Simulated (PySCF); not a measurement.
**[Ce(Cp)3]+ at several levels of theory**

Computed with PySCF 2.14.0 (density fitting, no spin-orbit coupling) at the geometry relaxed with PBE0:

```xyz
31
[Ce(Cp)3]+ (singlet)
Ce    0.0000    0.0000    0.0000
C     2.4511   -1.2161    0.0000
C     2.4128   -0.3869   -1.1435
C     2.4038    0.9689   -0.7049
C     2.4038    0.9689    0.7049
C     2.4128   -0.3869    1.1435
H     2.5061   -2.3034    0.0000
H     2.4607   -0.7223   -2.1815
H     2.4395    1.8454   -1.3521
H     2.4395    1.8454    1.3521
H     2.4607   -0.7223    2.1815
C    -0.1723    2.7308    0.0000
C    -0.8713    2.2830   -1.1435
C    -2.0410    1.5973   -0.7049
C    -2.0410    1.5973    0.7049
C    -0.8713    2.2830    1.1435
H     0.7418    3.3220    0.0000
H    -0.6048    2.4922   -2.1815
H    -2.8179    1.1899   -1.3521
H    -2.8179    1.1899    1.3521
H    -0.6048    2.4922    2.1815
C    -2.2788   -1.5146    0.0000
C    -1.5415   -1.8960   -1.1435
C    -0.3628   -2.5662   -0.7049
C    -0.3628   -2.5662    0.7049
C    -1.5415   -1.8960    1.1435
H    -3.2478   -1.0186    0.0000
H    -1.8559   -1.7699   -2.1815
H     0.3785   -3.0354   -1.3521
H     0.3785   -3.0354    1.3521
H    -1.8559   -1.7699    2.1815
```

| level | basis | state | HOMO (eV) | gap (eV) | charge on Ce1 (e) | population of f-type functions on Ce1 (polarisation alone where 4f lies in the core) | dipole about the centre of mass (D) | largest force component (eV/Å) |
| --- | --- | --- | --- | --- | --- | --- | --- | --- |
| PBE0 | Ce lcecp-2-SVP with ECP46, C def2-SVP, H def2-SVP | singlet | – | – | 0.83 | 0.10 | 0.00 | 0.01 |
| TPSS | the same | singlet | – | – | 0.63 | 0.09 | 0.00 | 0.41 |
| wB97X | the same | singlet | – | – | 0.87 | 0.11 | 0.00 | 0.09 |
| revPBE | the same | singlet | – | – | 0.62 | 0.10 | 0.00 | 0.51 |

In the lcecp rows the 4f levels are missing from HOMO and gap, and the state counts the valence alone.

Charges are Mulliken's, which hang on the basis. The relaxation used the grid (50, 194), these runs (75, 302) or, all-electron (x2c bases, spin-free X2C Hamiltonian), (99, 590).

What does HF with Ce lcecp-2-SVP with ECP46, C def2-SVP, H def2-SVP give here?

state singlet, charge on Ce1 (e) 1.41, population of f-type functions on Ce1 (polarisation alone where 4f lies in the core) 0.10, dipole about the centre of mass (D) 0.00, largest force component (eV/Å) 0.44. Time: 32 s on 8 threads of Arm Neoverse V1 (shared host), from an already converged density.

No frequency check is given that shows the relaxed geometry to be a minimum.
